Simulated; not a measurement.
Input:

Input:
```yaml
crystal:
  periodic: [false, false, false]
  atoms:
    - {symbol: K, position_ang: [-0.70539967, -0.28145487, -0.57490998]}
    - {symbol: O, position_ang: [1.48097262, 0.48588858, 1.20201230]}
    - {symbol: H, position_ang: [1.55481278, 1.46053390, 1.30719115]}
basis:
  gaussian:
    orbitals: def2-TZVPP
hamiltonian:
  xc: pbe
magnetization: {spin_polarized: true, initial_magnetization: 2}
correlation: {method: rpa, electrons: outside_noble_gas}
```

Q: What final total energy does it print?

A: -674.91781 Eh (RPA@PBE/def2-TZVPP). The basis has 78 functions.
